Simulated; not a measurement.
trans-PdBr2(phosphinine)2 (C10H10Br2P2Pd), relaxed as a singlet with RKS PBE-D4/def2-SVP, starting from the GFN2-xTB geometry. Force threshold 0.03 eV/Å.

In the def2 sets Pd takes a core potential; there is no spin–orbit coupling. The restricted singlet is unstable towards broken spin symmetry in Hartree–Fock (as tested in another run); at PBE-D4/def2-SVP this wasn't settled.

Start:

Cartesian coordinates in Å:
```
Br -0.1388 2.0516 -1.2896
Br 0.1507 -1.9282 1.4556
C 3.1929 0.9645 -1.3253
C 4.5558 0.7974 -1.4649
C 5.2997 -0.1440 -0.7698
C 4.7469 -1.0239 0.1486
C 3.4050 -1.0676 0.4689
C -3.3989 1.0051 -0.5262
C -4.7541 0.9019 -0.2854
C -5.3130 0.0710 0.6739
C -4.5618 -0.7532 1.4986
C -3.1854 -0.8461 1.4548
P 2.2571 -0.0038 -0.2510
P -2.2406 0.0843 0.3554
Pd 0.0104 0.0539 0.0730
H 2.6881 1.7276 -1.9041
H 5.0742 1.4429 -2.1622
H 6.3633 -0.1939 -0.9522
H 5.4067 -1.7238 0.6447
H 3.0541 -1.7907 1.1942
H -3.0436 1.6861 -1.2890
H -5.4202 1.5109 -0.8828
H -6.3876 0.0647 0.7838
H -5.0858 -1.3652 2.2213
H -2.6752 -1.5215 2.1298
```

```json
{"step": "1", "energy (eV)": "-172614.6343", "largest force component (eV/Å)": "0.624", "SCF passes": "27"}
{"step": "2", "energy (eV)": "-172614.8086", "largest force component (eV/Å)": "0.164", "SCF passes": "24"}
{"step": "3", "energy (eV)": "-172614.8248", "largest force component (eV/Å)": "0.081", "SCF passes": "24"}
{"step": "4", "energy (eV)": "-172614.8258", "largest force component (eV/Å)": "0.114", "SCF passes": "23"}
{"step": "5", "energy (eV)": "-172614.8267", "largest force component (eV/Å)": "0.029", "SCF passes": "24"}
{"step": "6", "energy (eV)": "-172614.8272", "largest force component (eV/Å)": "0.016", "SCF passes": "22"}
{"step": "7 (rejected)", "energy (eV)": "-172614.8242", "largest force component (eV/Å)": "0.078", "SCF passes": "22"}
{"step": "8", "energy (eV)": "-172614.8275", "largest force component (eV/Å)": "0.020", "SCF passes": "23"}
{"step": "9", "energy (eV)": "-172614.8275", "largest force component (eV/Å)": "0.027", "SCF passes": "23"}
```

Force components are those of the run's own axes.

End:

Cartesian coordinates in Å:
```
Br -0.166 1.892 -1.581
Br 0.169 -1.890 1.579
C 3.219 0.969 -1.346
C 4.608 0.833 -1.449
C 5.362 -0.113 -0.732
C 4.789 -1.028 0.169
C 3.419 -1.098 0.450
C -3.431 1.036 -0.515
C -4.801 0.961 -0.238
C -5.363 0.104 0.724
C -4.598 -0.776 1.510
C -3.206 -0.897 1.422
P 2.273 -0.039 -0.302
P -2.271 0.053 0.315
Pd 0.001 0.012 0.012
H 2.674 1.727 -1.929
H 5.142 1.511 -2.136
H 6.451 -0.139 -0.884
H 5.457 -1.735 0.688
H 3.019 -1.834 1.164
H -3.039 1.728 -1.276
H -5.478 1.617 -0.810
H -6.454 0.122 0.868
H -5.124 -1.413 2.241
H -2.652 -1.605 2.057
```

By distances, no bond broke or formed. The bond that changes most is Br2–Pd15, from 2.42 to 2.47 Å (atoms count from 1).

The force fell under the threshold at step 5, but the optimiser went on. No frequencies were taken in this run, so the end may be a saddle point.

Run time 20 s (2 threads of AMD EPYC 7R13 on a shared host and a share (18 GiB) of an NVIDIA H100 80GB HBM3), peak host memory 1 GiB.
